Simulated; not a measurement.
Geometry (Å), basis def2-TZVPD:
```xyz
9

C     -2.35417     0.07609    -0.07374
C     -1.13845     0.18526     0.47865
C      0.10162    -0.69758     0.18502
C      1.30039     0.05204    -0.18559
N      2.22369     0.68717    -0.46636
H     -2.33934    -0.74094    -0.83541
H     -0.91162     0.93052     1.25082
H     -0.14448    -1.38125    -0.63127
H      0.37333    -1.31334     1.05435
```

Output of a run of the program:

```
WARN dft: RAYON_NUM_THREADS=4 ignored (pool sized by the plan → 4); use --threads N
Functional definition: HSE06
integrals: 0.14 GiB planned
1079 factors; their error is unknown
integrals: 0.17 GiB planned
132 factors; integrals over basis functions are off by at most 3.6e-7 eV
mean field: 1.28 GiB planned
mean field evaluation 1: about -5688.8699 eV, gradient 5.2e1 eV
mean field evaluation 2: about -5645.7620 eV, gradient 1.1e2 eV
mean field evaluation 4: about -5695.3224 eV, gradient 1.1e1 eV
mean field evaluation 8: about -5695.6473 eV, gradient 3.3e-1 eV
mean field evaluation 16: about -5695.6416 eV, gradient 3.4e-4 eV
mean field -5695.64160061 eV, -209.3109681778 hartree, gradient 2.6e-5 eV, S^2 0.000000; 0 other end points of the search recorded, 0 dependent functions left out
the calculation of the forces begins
reference -5695.64165526 eV, -209.3109701861 hartree; 18, 18 occupied and 203, 203 virtual orbitals, 1079 factors
Total energy: -5695.64165526 eV, -209.3109701861 hartree
Atom 0 at    -2.354172     0.076089    -0.073742 Å, force     0.088021    -0.048843    -0.003970 eV/Å
Atom 1 at    -1.138455     0.185258     0.478645 Å, force     0.122966    -0.086271    -0.033170 eV/Å
Atom 2 at     0.101617    -0.697585     0.185021 Å, force    -0.038498     0.193423    -0.021389 eV/Å
Atom 3 at     1.300389     0.052044    -0.185590 Å, force    -0.147287    -0.056654     0.045482 eV/Å
Atom 4 at     2.223691     0.687168    -0.466357 Å, force     0.002535    -0.021219     0.001830 eV/Å
Atom 5 at    -2.339337    -0.740941    -0.835406 Å, force    -0.011063     0.013976     0.011742 eV/Å
Atom 6 at    -0.911622     0.930517     1.250821 Å, force    -0.010151     0.026861     0.021469 eV/Å
Atom 7 at    -0.144484    -1.381247    -0.631272 Å, force    -0.009106    -0.022154    -0.045417 eV/Å
Atom 8 at     0.373330    -1.313339     1.054351 Å, force     0.002583     0.000882     0.023425 eV/Å
Dipole moment:     1.108052    -0.645947     0.127521 e Å
```

Question: Write an input that produces this run.

Answer: One answer among several that fit: 
Input:
```yaml
crystal:
  periodic: [false, false, false]
  atoms:
    - {symbol: C, position_ang: [-2.35417190, 0.07608942, -0.07374204]}
    - {symbol: C, position_ang: [-1.13845496, 0.18525793, 0.47864528]}
    - {symbol: C, position_ang: [0.10161686, -0.69758492, 0.18502119]}
    - {symbol: C, position_ang: [1.30038884, 0.05204366, -0.18558989]}
    - {symbol: N, position_ang: [2.22369139, 0.68716770, -0.46635726]}
    - {symbol: H, position_ang: [-2.33933676, -0.74094104, -0.83540601]}
    - {symbol: H, position_ang: [-0.91162219, 0.93051683, 1.25082103]}
    - {symbol: H, position_ang: [-0.14448421, -1.38124696, -0.63127198]}
    - {symbol: H, position_ang: [0.37333025, -1.31333932, 1.05435056]}
basis:
  gaussian:
    orbitals: def2-TZVPD
hamiltonian:
  xc: {name: HSE06}
total_charge: -1
output: {forces: true}
```
